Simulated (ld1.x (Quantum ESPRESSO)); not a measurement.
## rhenium (Re): RRKJ pseudisation with Wu–Cohen, fully relativistic reference atom.

Re, norm-conserving RRKJ (Kleinman–Bylander form), made with ld1.x (Quantum ESPRESSO) 7.5 (Wu–Cohen, fully relativistic). Core [Kr] 4d10 4f14, reference 5s2 5p6 5d5 6s2 6p0. Waves: 5s (bound): rc 1.70 bohr; 5p (bound): rc 1.35 bohr; 5d (bound): rc 2.55 bohr. Local part: all-electron potential smoothed inside 1.05 bohr (lloc = -1). Core correction: a·sin(br)/r model core, default radius (core density twice the valence density).

Open shells are filled in proportion to 2j + 1 (rel_dist='average').

Occupied shells without a wave of their own: 6s. They enter only through the test configuration that unscreens the potential, and ld1.x also counts them in the model core charge.

**Question.** Is a potential produced?

**Answer.** No. ld1.x (Quantum ESPRESSO) 7.5 stopped with "run_pseudo: Errors in PS-KS equation": the pseudo-atom solver did not find the valence states with the expected number of nodes, which is the usual sign of a ghost state. Before that it printed "Warning: n=2, l=0 expected 1 nodes, found 2".

The calculation behind this lasted 1.4 s of wall time on one thread (processor not recorded).
